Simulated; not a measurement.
Consider the redistribution: `C=C=N[SiH](F)F` + `BC(C)Br` → `F[SiH](F)Br` + `BC(C)N=C=C`.

Computed with an electronic-structure code on PBE0-D4/def2-TZVP structures; ΔE is electronic, products minus reactants. CCSD(T)/CBS adds triple-zeta CCSD(T) − MP2 to the extrapolated MP2 energy (def2 sets, frozen cores). DFT in def2-TZVPP. B3LYP here is the variant with VWN-RPA as its local correlation; programs differ in this. For Br outer-core shells are correlated without core-valence functions, which leaves a few kJ/mol of doubt a bond. Scalar relativity is left out up to krypton. One conformer a species, not always the lowest. Close contacts that the SMILES don't draw, and that count in the energies: Br···B 2.28 Å in `BC(C)Br`.

`C=C=N[SiH](F)F`:

```xyz
9

C     0.778    0.411   -2.036
C     0.089    0.007   -1.004
N    -0.587   -0.395   -0.086
Si   -0.622   -0.285    1.613
F     0.659    0.433    2.202
F    -0.627   -1.759    2.178
H     1.589   -0.195   -2.414
H     0.546    1.356   -2.506
H    -1.825    0.427    2.053
```

`BC(C)Br`:

```xyz
10

B    -0.442   -1.124    0.802
C    -0.476    0.165   -0.069
C     0.733    1.002   -0.342
Br   -0.694   -1.298   -1.456
H    -1.450   -1.538    1.289
H     0.621   -1.603    1.065
H    -1.416    0.710   -0.136
H     0.653    1.578   -1.266
H     1.639    0.395   -0.373
H     0.834    1.713    0.486
```

`F[SiH](F)Br`:

```xyz
5

F    -0.890   -1.267    0.419
Si   -0.115    0.049    0.023
F    -0.536    0.424   -1.451
Br    2.031   -0.341    0.076
H    -0.490    1.135    0.934
```

`BC(C)N=C=C`:

```xyz
14

B    -1.779   -0.463    0.611
C    -0.553    0.197   -0.091
C    -0.777    1.710    0.087
N     0.719   -0.168    0.514
C     1.564   -0.844   -0.029
C     2.521   -1.570   -0.548
H    -2.841   -0.409    0.063
H    -1.685   -0.949    1.698
H    -0.550   -0.022   -1.168
H    -1.702    2.026   -0.396
H    -0.818    1.981    1.145
H     0.054    2.258   -0.362
H     3.318   -1.103   -1.111
H     2.528   -2.644   -0.413
```

| level | ΔE (kJ/mol) |
| --- | --- |
| PBE0-D4 | 17.8 |
| B3LYP-D4 | 18.1 |
| ωB97M-V | 16.6 |
| PBE0 | 17.5 |
| HF/def2-TZVPP | 4.4 |
| SCS-MP2/def2-TZVPP | 17.4 |
| CCSD/def2-TZVPP | 15.6 |
| HF/def2-QZVPP | 4.3 |

**Question.** What does CCSD(T)/CBS give? (An estimate is asked.)

**Answer.** The program gave: +16.5 kJ/mol. The listed levels differ from it by 1.3, 1.6, 0.1, 1.0, -12.1, 0.9, -0.9, -12.2 kJ/mol.

Largest T1 diagnostic among the species: 0.014.

In def2-TZVPP, CCSD(T) changes the Hartree–Fock value by +15.0 kJ/mol (the triples alone add +3.8 kJ/mol) and MP2 changes it by +17.0 kJ/mol.

CCSD(T)/CBS has its own doubt, a few kJ/mol and more with outer-core shells, so smaller differences from it don't rank the levels.

Wall-clock times of runs on species here (5 to 14 atoms): PBE0-D4/def2-TZVPP single point (4 runs), 2.7 to 4.6 s each; B3LYP-D4/def2-TZVPP single point (4 runs), 4 to 6 s each; wB97M-V/def2-TZVPP single point (4 runs), 11 to 18 s each; MP2/def2-QZVPP single point (4 runs), 19 to 29 s each; PBE0-D4/def2-TZVP vibrational analysis (2 runs), 79 to 80 s each; CCSD(T)/def2-TZVPP single point (4 runs), 40 s to 14 min each. They ran on 2 to 4 threads of Arm Neoverse V1 or Arm Neoverse V2 (where recorded). Some hosts were shared with other jobs. The program was a development build.
